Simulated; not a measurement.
Relaxation of a periodic cell of 29 atoms, H$_{18}$CO$_{10}$ (contents 8 H2O + 1 HCOOH, density as packed 1.04 g/cm³ with natural masses), to a largest force component of 0.3 eV/Å in at most 15 steps.

Level of theory: DFT PBE, scalar-relativistic, plane waves, PAW. Settings: accuracy low, cutoff 420 eV, k mesh 1x1x1, fermi-dirac smearing 0.05 eV, no spin polarisation.

```xyz
29
Lattice="6.7166 0.0000 0.0000 0.0000 6.7166 0.0000 0.0000 0.0000 6.7166" Properties=species:S:1:pos:R:3:forces:R:3
O 2.370 4.447 1.298 -0.01 0.09 0.13
H 1.976 5.284 1.011 -0.12 0.14 0.00
H 1.609 3.863 1.432 0.01 0.03 -0.06
O 4.254 2.700 6.327 -0.17 -0.13 0.89
H 4.032 1.950 6.898 -0.24 -0.31 -0.04
H 4.832 3.249 6.876 0.13 -0.02 -0.15
O 0.536 6.083 4.380 0.03 -0.28 0.15
H 1.212 6.753 4.558 -0.18 0.13 -0.39
H -0.276 6.596 4.255 0.00 0.23 -0.08
O 3.638 6.183 3.505 0.26 0.26 -0.10
H 2.876 6.395 2.946 -0.06 -0.23 -0.19
H 4.081 5.462 3.034 -0.38 -0.08 -0.18
O 1.570 2.806 4.264 0.44 -0.35 -0.15
H 0.986 3.323 3.690 -0.21 0.15 0.40
H 2.075 2.254 3.649 0.23 0.09 -0.01
O 5.497 3.226 4.355 0.32 0.41 -0.90
H 5.446 3.970 3.737 0.11 0.03 -0.12
H 5.704 2.466 3.790 -0.07 -0.22 -0.14
O 0.354 1.009 1.813 -0.63 0.06 1.11
H 0.733 1.703 1.255 0.18 -0.46 -0.52
H -0.281 0.562 1.233 -0.11 0.29 -0.01
O 2.018 1.130 6.587 -1.08 0.41 0.18
H 1.988 1.899 5.998 0.06 0.41 -0.44
H 2.038 0.373 5.983 0.41 0.11 0.32
O 5.611 5.084 6.410 -0.01 0.30 0.71
C 4.378 5.570 6.147 -0.15 0.11 -0.14
O 4.070 6.742 6.178 1.11 -0.83 0.19
H 6.169 5.861 6.621 0.21 -0.08 -0.31
H 3.704 4.740 5.903 -0.10 -0.29 -0.14
```

Where does it end, and by what steps?

The run ended unconverged. Limits of this set-up: coarse k mesh, low accuracy level. After 14 steps the energy has fallen by 4.616 eV; H3 moved furthest, 1.43 Å.

```
step  energy less start (eV)  largest force component (eV/Å)  accepted
   0                  0.0000                           1.114       yes
   1                 -0.8851                           1.086       yes
   2                 -1.5575                           1.585       yes
   3                 -2.0921                           0.944       yes
   4                 -2.4258                           1.621       yes
   5                 -2.6953                           1.476       yes
   6                 -3.0339                           1.156       yes
   7                 -3.3436                           0.941       yes
   8                 -3.6405                           1.459       yes
   9                 -3.8798                           1.109       yes
  10                 -4.0638                           1.144       yes
  11                 -4.2416                           0.858       yes
  12                 -4.3804                           1.010       yes
  13                 -4.4999                           0.757       yes
  14                 -4.6162                           0.476       yes
```

```xyz
29
Lattice="6.7166 0.0000 0.0000 0.0000 6.7166 0.0000 0.0000 0.0000 6.7166" Properties=species:S:1:pos:R:3
O 2.381 3.992 1.730
H 1.618 4.278 1.186
H 2.930 3.411 1.138
O 4.338 2.690 6.849
H 4.371 1.785 6.459
H 4.979 3.203 6.322
O 0.430 6.399 4.515
H 0.823 7.021 5.183
H 0.199 6.919 3.701
O 4.193 5.893 2.621
H 3.700 6.431 3.283
H 3.501 5.261 2.288
O 1.499 3.262 5.109
H 0.687 3.347 4.534
H 2.248 3.325 4.494
O 5.924 3.257 3.641
H 5.612 4.078 3.210
H 6.034 2.578 2.932
O -0.260 0.962 2.170
H 0.328 0.986 1.371
H -1.049 0.423 1.947
O 1.410 1.086 6.638
H 1.488 1.952 6.133
H 2.312 0.690 6.570
O 5.499 5.193 5.961
C 4.313 5.686 6.190
O 3.950 6.847 5.987
H 6.114 5.798 5.337
H 3.630 4.931 6.633
```

The run took 23 s on 1 thread of AMD EPYC 7B13 (Zen 3), with other jobs on the host, peak memory 0.42 GiB.
